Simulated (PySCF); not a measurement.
Nuclear repulsion and electron count by hand

System: H2P, charge +1, singlet, geometry from GFN2-xTB (a state made from the parent by changing its charge). Level: BLYP/STO-3G (PySCF). Sums are taken with unrounded values, so a last digit can differ.

Coordinates (Å):

```
atom         x         y         z
----  --------  --------  --------
P1     0.00299  -0.00087   0.11362
H2    -0.02221   1.04463  -0.84419
H3    -0.02262  -1.03160  -0.86005
```

**Question.** Work out the nuclear repulsion energy and the numbers of alpha and beta electrons.

**Answer.** In atomic units each pair adds Z_i Z_j / r_ij, with r in bohr (1 bohr = 0.529177 Å).
| pair | r (Å) | r (bohr) | Z_i Z_j | term (Eh) |
|---|---|---|---|---|
| P1-H2 | 1.4181 | 2.6799 | 15 | 5.5973 |
| P1-H3 | 1.4181 | 2.6799 | 15 | 5.5973 |
| H2-H3 | 2.0763 | 3.9236 | 1 | 0.2549 |
The sum is 11.4494 Eh; PySCF gives 11.4494 Eh. The atomic numbers add up to 17, so at charge +1 there are 16 electrons; multiplicity 1 means 0 unpaired, so 8 alpha and 8 beta.
